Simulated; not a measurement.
Reactions of GeH6O3Si (`O[SiH](O)[O][GeH3]`).

Program: an electronic-structure code. Geometries: PBE0-D4/def2-TZVP. ΔE: electronic, gas phase. CBS: MP2 limit from def2 TZ/QZ plus the TZ coupled-cluster correction, frozen cores. This one scheme is used for every species. For Ge outer-core shells are correlated without core-valence functions, which leaves a few kJ/mol of doubt a bond. Scalar relativity is left out up to krypton. Each species was taken in one conformer, which may not be the lowest.

Problem. Order these by ΔE at CCSD(T)/CBS, lowest first. (An estimate is asked.)
A. `O[SiH](O)[O][GeH3]` + `[NH2][GeH3]` → `O[SiH](O)[NH][GeH3]` + `[OH][GeH3]`
B. `O[SiH](O)[O][GeH3]` + `C=CC(O)F` → `C=C[SiH](O)O` + `OC(F)[O][GeH3]`
C. `O[SiH](O)[O][GeH3]` + `O[SiH2][SiH2]CCl` → `[OH][GeH2][O][SiH](O)O` + `[SiH3][SiH2]CCl`
D. `O[SiH](O)[O][GeH3]` + `C=[CH][AlH2]` → `C=[C]([AlH2])[GeH3]` + `O[SiH](O)O`
E. `O[SiH](O)[O][GeH3]` + `[CH3][AlH][SH]` → `[CH3][AlH][S][GeH3]` + `O[SiH](O)O`
F. `O[SiH](O)[O][GeH3]` + `C=C[SiH3]` → `C=C[SiH2][SiH](O)O` + `[OH][GeH3]`

Solution. E (-13.7 kJ/mol), C (+25.5 kJ/mol), D (+40.9 kJ/mol), A (+52.3 kJ/mol), B (+126.8 kJ/mol), F (+151.7 kJ/mol).

Largest T1 diagnostic: 0.013, for `C=C[SiH2][SiH](O)O`.

Wall times of runs on species here: PBE0-D4/def2-TZVP vibrational analysis (9 runs), 11 s to 2.4 min each. They ran on 2 to 4 threads of Arm Neoverse V2 or Intel Xeon 6975P-C (where recorded). Some shared hosts; development build.
